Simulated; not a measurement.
Q: The mean radii <r> (bohr) of the occupied orbitals of an atom or ion are listed with their occupations. Method: Dirac Kohn-Sham, PBE, spin-unpolarised, spherical densities, point nucleus; computed with a radial shooting solver on a logarithmic mesh with Libxc functionals.

| orbital | occ. | <r> |
|---|---|---|
| 1s1/2 | 2 | 0.01044 |
| 2s1/2 | 2 | 0.04296 |
| 2p1/2 | 2 | 0.03382 |
| 2p3/2 | 4 | 0.04655 |
| 3s1/2 | 2 | 0.1134 |
| 3p1/2 | 2 | 0.1055 |
| 3p3/2 | 4 | 0.1282 |
| 3d3/2 | 4 | 0.1095 |
| 3d5/2 | 6 | 0.1158 |
| 4s1/2 | 2 | 0.2439 |
| 4p1/2 | 2 | 0.2403 |
| 4p3/2 | 4 | 0.2823 |
| 4d3/2 | 4 | 0.2742 |
| 4d5/2 | 6 | 0.2856 |
| 4f5/2 | 6 | 0.2655 |
| 4f7/2 | 8 | 0.2709 |
| 5s1/2 | 2 | 0.4868 |
| 5p1/2 | 2 | 0.4978 |
| 5p3/2 | 4 | 0.5825 |
| 5d3/2 | 4 | 0.6226 |
| 5d5/2 | 6 | 0.6492 |
| 6s1/2 | 2 | 1.025 |
| 6p1/2 | 2 | 1.112 |
| 5f5/2 | 6 | 0.7937 |
| 6p3/2 | 4 | 1.366 |
| 5f7/2 | 8 | 0.8145 |
| 7s1/2 | 2 | 2.774 |
| 6d3/2 | 2.4 | 1.985 |
| 6d5/2 | 3.6 | 2.183 |

Name the element and its charge. Open shells, if any, are shared by 2j + 1.

A: Z = 108, hassium, charge 0: Hs in [Rn] 5f14 6d6 7s2. The 1s radius gives Z: for a bare nucleus <r> = (2 gamma + 1)/(2Z) with gamma = sqrt(1 - (Z/c)^2), 0.01033 bohr for Z = 108, and screening makes it slightly larger (0.01044 here). The occupations add up to 108, and the charge is Z minus that.

Run time: the calculation behind this took 0.34 s (wall time) on one thread (processor not recorded).
